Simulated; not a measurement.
Species: Hs III. Configuration: [Rn] 5f14 6d5 7s0.75 7p0.25 (fractional occupations, a model configuration).

All-electron calculation, scalar-relativistic Kohn-Sham, RPBE, spin-polarised, spherical densities, point nucleus; open shells are filled with parallel spins first (spin-orbit coupling, left out, can overturn this in heavy ions). Program: a radial shooting solver on a logarithmic mesh with Libxc functionals.

Energy parts (hartree):
| part | energy |
|---|---|
| total | -42625.2490 |
| kinetic | 55477.6785 |
| electron-nucleus | -112730.0333 |
| Hartree | 15265.6972 |
| exchange-correlation | -638.5914 |

Orbitals (lengths in bohr, moments of r in powers of bohr; r(90%) holds 90 % of the orbital's charge):
| orbital | occ. | eigenvalue (hartree) | r(90%) | <r^2> | <r> |
|---|---|---|---|---|---|
| 1s up | 1 | -6438.000 | 0.0198 | 0.0001580 | 0.01044 |
| 1s down | 1 | -6437.999 | 0.0198 | 0.0001580 | 0.01044 |
| 2s up | 1 | -1288.112 | 0.0693 | 0.002312 | 0.04386 |
| 2s down | 1 | -1288.106 | 0.0693 | 0.002312 | 0.04386 |
| 2p up | 3 | -986.4014 | 0.0717 | 0.002341 | 0.04359 |
| 2p down | 3 | -986.3963 | 0.0717 | 0.002341 | 0.04359 |
| 3s up | 1 | -341.8391 | 0.169 | 0.01500 | 0.1142 |
| 3s down | 1 | -341.8371 | 0.169 | 0.01500 | 0.1142 |
| 3p up | 3 | -261.0414 | 0.185 | 0.01764 | 0.1232 |
| 3p down | 3 | -261.0394 | 0.185 | 0.01764 | 0.1232 |
| 3d up | 5 | -209.3669 | 0.175 | 0.01498 | 0.1133 |
| 3d down | 5 | -209.3631 | 0.175 | 0.01498 | 0.1133 |
| 4s up | 1 | -95.92043 | 0.349 | 0.06728 | 0.2441 |
| 4s down | 1 | -95.91583 | 0.349 | 0.06728 | 0.2441 |
| 4p up | 3 | -69.80011 | 0.392 | 0.08397 | 0.2720 |
| 4p down | 3 | -69.79599 | 0.392 | 0.08397 | 0.2720 |
| 4d up | 5 | -50.11307 | 0.413 | 0.09056 | 0.2808 |
| 4d down | 5 | -50.10810 | 0.413 | 0.09055 | 0.2808 |
| 4f up | 7 | -31.27369 | 0.408 | 0.08289 | 0.2679 |
| 4f down | 7 | -31.26897 | 0.408 | 0.08288 | 0.2679 |
| 5s up | 1 | -24.32356 | 0.683 | 0.2641 | 0.4860 |
| 5s down | 1 | -24.31241 | 0.684 | 0.2641 | 0.4861 |
| 5p up | 3 | -15.76315 | 0.793 | 0.3521 | 0.5602 |
| 5p down | 3 | -15.75381 | 0.793 | 0.3522 | 0.5603 |
| 5d up | 5 | -8.73900 | 0.920 | 0.4600 | 0.6370 |
| 5d down | 5 | -8.73009 | 0.919 | 0.4593 | 0.6367 |
| 5f up | 7 | -2.30390 | 1.23 | 0.7606 | 0.8040 |
| 5f down | 7 | -2.28121 | 1.21 | 0.7444 | 0.7968 |
| 6s up | 1 | -4.61792 | 1.45 | 1.169 | 1.024 |
| 6s down | 1 | -4.57052 | 1.43 | 1.151 | 1.016 |
| 6p up | 3 | -2.48457 | 1.85 | 1.877 | 1.294 |
| 6p down | 3 | -2.38580 | 1.83 | 1.829 | 1.277 |
| 6d up | 5 | -0.90818 | 2.79 | 4.012 | 1.873 |
| 6d down | 0 | -0.76682 | 2.84 | 4.094 | 1.886 |
| 7s up | 0.75 | -0.93280 | 3.48 | 6.649 | 2.442 |
| 7s down | 0 | -0.80371 | 3.55 | 6.921 | 2.492 |
| 7p up | 0.25 | -0.54380 | 4.83 | 12.53 | 3.345 |

The highest occupied level is 7p up at -14.797 eV. The configuration is held as typed, so some empty levels lie below it. The density falls to 0.001 e/bohr^3 at r = 4.03 bohr. Summed over all electrons, <r^2> = 62.40 bohr^2, which gives a Langevin (diamagnetic) susceptibility term of -49.4 x 10^-6 cm^3/mol. Spin moment in Bohr magnetons: 6.

The calculation behind this took 0.49 s of wall time on one thread (processor not recorded).
